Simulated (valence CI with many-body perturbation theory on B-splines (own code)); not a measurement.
Energy levels of Hs LXXVIII

Level of theory: relativistic CI+MBPT: three valence electrons over a frozen Dirac-Fock core [Ar] 3d10, a basis of 11 s, 11 p, 10 d, 8 f, 5 g, 2 h functions for each j, with the one-electron correlation potential Σ1, the two-electron term Σ2, the three-electron term Σ3, Breit, model QED; selected CI, second order for the rest, scaled by the run's own slope (own B-spline code, finite nucleus).

The last digits are not significant, and no measured levels were compared; by estimate large intervals hold to a few tenths of a per cent, small ones and those within an open d or f shell to about a per cent.

Levels 1 to 45 of 172, with energies above the lowest level, (4s^2 4p1/2) J=1/2. "Leading %" is the weight of the configuration and term that name the level; weights of strongly mixed levels are sums over their largest components and can fall short, so below about 35 % the name and the second component can differ from the true leading terms, or belong to a minority configuration. In the jj column 3d3/2^4 stands for four electrons in 3d with j = 3/2. Lifetimes count E1, E2, E3, M1 and M2 decay at the calculated energies, and are blank where another channel may lead or the interval is too uncertain; long ones can be off by a factor of two.

| No. | Configuration | Term | J | E (× 10³ cm⁻¹) | Leading % | Lifetime | Leading jj | g |
| --- | --- | --- | --- | --- | --- | --- | --- | --- |
| 1 | 4s²4p | ²P° | 1/2 | 0.00 | 100 |  | 4s^2 4p1/2 (100 %) | 0.646 |
| 2 | 4s4p² | ⁴P | 1/2 | 1606.8 | 47 | 8.77 ps | 4s 4p1/2^2 (100 %) | 2.027 |
| 3 | 4s²4p | ²P° | 3/2 | 6272.2 | 100 | 166 ps | 4s^2 4p3/2 (100 %) | 1.320 |
| 4 | 4s4p² | ⁴P | 3/2 | 7674.6 | 87 | 3.83 ps | 4s 4p1/2 4p3/2 (100 %) | 1.612 |
| 5 | 4s4p² | ²D | 5/2 | 7799.0 | 65 | 20.2 ps | 4s 4p1/2 4p3/2 (99 %) | 1.324 |
| 6 | 4s4p² | ²D | 3/2 | 7950.9 | 54 | 74.5 fs | 4s 4p1/2 4p3/2 (95 %) | 1.015 |
| 7 | 4s4p² | ²P | 1/2 | 7975.8 | 68 | 42.8 fs | 4s 4p1/2 4p3/2 (100 %) | 1.302 |
| 8 | 4s²4d | ²D | 3/2 | 8629.3 | 95 | 33.2 fs | 4s^2 4d3/2 (95 %) | 0.797 |
| 9 | 4p³ | ²P° | 3/2 | 9549.6 | 46 | 108 fs | 4p1/2^2 4p3/2 (94 %) | 1.305 |
| 10 | 4s²4d | ²D | 5/2 | 9768.9 | 99 | 519 fs | 4s^2 4d5/2 (99 %) | 1.189 |
| 11 | 4s4p4d | ⁴F° | 3/2 | 9910.2 | 75 | 1.02 ps | 4s 4p1/2 4d3/2 (98 %) | 0.514 |
| 12 | 4s4p4d | ⁴F° | 5/2 | 10032 | 38 | 7.83 ps | 4s 4p1/2 4d3/2 (99 %) | 1.008 |
| 13 | 4s4p4d | ⁴D° | 1/2 | 10211 | 53 | 36.3 fs | 4s 4p1/2 4d3/2 (100 %) | 0.423 |
| 14 | 4s4p4d | ²P° | 3/2 | 10250 | 32 | 29.3 fs | 4s 4p1/2 4d3/2 (96 %) | 1.232 |
| 15 | 4s4p4d | ⁴P° | 5/2 | 11186 | 38 | 538 fs | 4s 4p1/2 4d5/2 (100 %) | 1.352 |
| 16 | 4s4p4d | ²F° | 7/2 | 11286 | 41 | 616 fs | 4s 4p1/2 4d5/2 (99 %) | 1.227 |
| 17 | 4s4p4d | ²F° | 5/2 | 11365 | 50 | 559 fs | 4s 4p1/2 4d5/2 (99 %) | 1.032 |
| 18 | 4s4p4d | ²P° | 3/2 | 11384 | 40 | 357 fs | 4s 4p1/2 4d5/2 (98 %) | 1.119 |
| 19 | 4p²4d | ²D | 3/2 | 11743 | 43 | 2.55 ps | 4p1/2^2 4d3/2 (99 %) | 0.781 |
| 20 | 4s²4f | ²F° | 5/2 | 12124 | 99 | 823 fs | 4s^2 4f5/2 (99 %) | 0.846 |
| 21 | 4s²4f | ²F° | 7/2 | 12503 | 99 | 1.44 ps | 4s^2 4f7/2 (99 %) | 1.133 |
| 22 | 4p²4d | ²D | 5/2 | 13001 | 36 | 549 fs | 4p1/2^2 4d5/2 (97 %) | 1.185 |
| 23 | 4s4p4f | ⁴G | 5/2 | 13522 | 66 | 713 fs | 4s 4p1/2 4f5/2 (99 %) | 0.699 |
| 24 | 4s4p4f | ⁴G | 7/2 | 13628 | 37 | 777 fs | 4s 4p1/2 4f5/2 (99 %) | 0.988 |
| 25 | 4s4p4f | ²D | 5/2 | 13687 | 30 | 735 fs | 4s 4p1/2 4f5/2 (97 %) | 1.062 |
| 26 | 4s4p4f | ⁴F | 3/2 | 13694 | 47 | 585 fs | 4s 4p1/2 4f5/2 (99 %) | 0.652 |
| 27 | 4s4p4f | ⁴D | 7/2 | 13927 | 39 | 1.57 ps | 4s 4p1/2 4f7/2 (100 %) | 1.220 |
| 28 | 4s4p² | ⁴P | 5/2 | 14017 | 63 | 174 fs | 4s 4p3/2^2 (97 %) | 1.438 |
| 29 | 4s4p4f | ²G | 9/2 | 14033 | 42 | 1.70 ps | 4s 4p1/2 4f7/2 (100 %) | 1.176 |
| 30 | 4s4p4f | ²G | 7/2 | 14067 | 44 | 1.45 ps | 4s 4p1/2 4f7/2 (99 %) | 1.049 |
| 31 | 4s4p4f | ²D | 5/2 | 14089 | 42 | 1.11 ps | 4s 4p1/2 4f7/2 (96 %) | 1.068 |
| 32 | 4s4p² | ²S | 1/2 | 14241 | 67 | 59.6 fs | 4s 4p3/2^2 (100 %) | 1.960 |
| 33 | 4s4p² | ²P | 3/2 | 14284 | 57 | 29.1 fs | 4s 4p3/2^2 (99 %) | 1.186 |
| 34 | 4p²4f | ²F° | 5/2 | 15331 | 41 | 552 fs | 4p1/2^2 4f5/2 (99 %) | 0.846 |
| 35 | 4p²4f | ²F° | 7/2 | 15740 | 38 | 1.16 ps | 4p1/2^2 4f7/2 (100 %) | 1.132 |
| 36 | 4p³ | ⁴S° | 3/2 | 15756 | 54 | 32.2 fs | 4p1/2 4p3/2^2 (98 %) | 1.447 |
| 37 | 4p³ | ²D° | 5/2 | 15776 | 91 | 47.5 fs | 4p1/2 4p3/2^2 (91 %) | 1.178 |
| 38 | 4p³ | ²P° | 1/2 | 15886 | 95 | 39.7 fs | 4p1/2 4p3/2^2 (95 %) | 0.653 |
| 39 | 4s4p4d | ⁴D° | 3/2 | 16302 | 45 | 44.3 fs | 4s 4p3/2 4d3/2 (100 %) | 1.265 |
| 40 | 4s4p4d | ⁴P° | 1/2 | 16306 | 82 | 50.0 fs | 4s 4p3/2 4d3/2 (99 %) | 2.192 |
| 41 | 4s4p4d | ⁴D° | 5/2 | 16313 | 42 | 37.6 fs | 4s 4p3/2 4d3/2 (95 %) | 1.216 |
| 42 | 4s4p4d | ²F° | 7/2 | 16366 | 45 | 49.5 fs | 4s 4p3/2 4d3/2 (98 %) | 1.204 |
| 43 | 4s4p4d | ²D° | 3/2 | 16533 | 59 | 23.0 fs | 4s 4p3/2 4d3/2 (97 %) | 0.981 |
| 44 | 4s4p4d | ²F° | 5/2 | 16585 | 64 | 20.3 fs | 4s 4p3/2 4d3/2 (97 %) | 0.954 |
| 45 | 4s4p4d | ²P° | 1/2 | 16608 | 69 | 19.9 fs | 4s 4p3/2 4d3/2 (95 %) | 0.582 |

The ionisation energy to 4s² ¹S0 of the next ion comes out as 6952.5 eV (NIST: 6950 ± 120 eV (theoretical)). All 172 levels together are meant to be complete up to 23708 × 10³ cm⁻¹.

The calculation behind this took 84 s of wall time on one thread of AMD EPYC 7R43 (Zen 3). The host was shared, so the time is rough.
